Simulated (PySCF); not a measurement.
Intended: formic acid (CH$_{2}$O$_{2}$), singlet, at a GFN2-xTB geometry, PySCF with CAMB3LYP/6-31G*.

PySCF was given this input:
```python
from pyscf import gto, scf, dft

mol = gto.Mole()
mol.atom = '''
    O    -1.01613456   -0.43506422    0.00008010
    C    -0.00172708    0.41293984   -0.00731108
    O     1.15287091    0.11408067    0.00661676
    H    -0.69904529   -1.35443854    0.01870322
    H    -0.38448302    1.44466792   -0.02841162
'''
mol.basis = '6-31g*'
mol.verbose = 3
mol.build()

mf = dft.RKS(mol)
mf.xc = 'camb3lyp'
mf.omega = 0.6236
mf.kernel()
```

It wrote (shortened):

```
converged SCF energy = -189.656082835041
```

Problem. What went wrong, and how is it mended?

Solution. Omega was given in inverse ångström, but PySCF reads inverse bohr. The run ends without an error, but with the wrong result: -189.65608 Eh against -189.68037 Eh for the correct input (15.24 kcal/mol). Mend: drop the line or give bohr^-1.
```diff
 mf.xc = 'camb3lyp'
-mf.omega = 0.6236
 mf.kernel()
```
